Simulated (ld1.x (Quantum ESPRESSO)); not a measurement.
# Transferability test, ultrasoft potential for Am

Am, ultrasoft, made with ld1.x (Quantum ESPRESSO) 7.5 (PBE, scalar-relativistic). Core [Xe] 4f14 5d10 5f6, reference 6s2 6p6 6d1 7s1.5 7p0 (charge +0.5). Waves: 6s (bound): rcut 1.85, rcutus 2.25 bohr; 7s (bound): rcut 1.85, rcutus 2.25 bohr; 6p (bound): rcut 2.35, rcutus 3.20 bohr; 7p (bound, empty): rcut 2.35, rcutus 3.20 bohr; 6d (bound): rcut 2.80, rcutus 3.35 bohr; 6d channel at -0.05 Ry: rcut 2.80, rcutus 3.35 bohr. Local part: all-electron potential smoothed inside 1.80 bohr (lloc = -1). Core correction: a·sin(br)/r model core, default radius (core density twice the valence density). Augmentation charge: built from norm-conserving waves at rcut, not smoothed further.

Energies are relative to the spin-unpolarised reference configuration 6s2 6p6 6d1 7s1.5 7p0; without spin polarisation the order of configurations can differ from experiment.

Its overlap operator is not positive definite in a basis up to 400 Ry (lowest eigenvalue p -0.44), so the file is unfit for use: the generalised eigenproblem breaks down once the basis is large enough, and its test numbers describe a broken file.

```tsv
valence configuration	charge	ΔE all-electron (eV)	error AE − PS (meV)
6s2 6p6 6d1 7s2 7p0	0	-2.854	-296
6s2 6p6 6d1 7s1 7p0	+1	4.178	+405
6s2 6p6 6d1 7s0 7p0	+2	16.821	+1621
6s2 6p6 6d2 7s1 7p0	0	-0.444	+766
6s2 6p6 6d1.5 7s1.5 7p0	0	-1.664	+267
6s2 6p6 6d2 7s0 7p0	+1	6.151	+1663
6s2 6p5 6d1 7s2 7p0	+1	27.055	-2209
```

These tests converged, but a pseudo level misses the all-electron one widely, so the file describes the atom poorly there or has found another state: 6s2 6p5 6d1 7s2 7p0: 6p by 2.5 eV (a node warning on the way).

An occupied level of the Bessel-basis test differs from the generator's by 1.08 Ry, so cutoffs and ghosts were not judged.  The potential misses its own reference levels by up to 1.2 eV, so it is not fit for use.

The calculation behind this needed 2.7 s of wall time on one thread (processor not recorded).
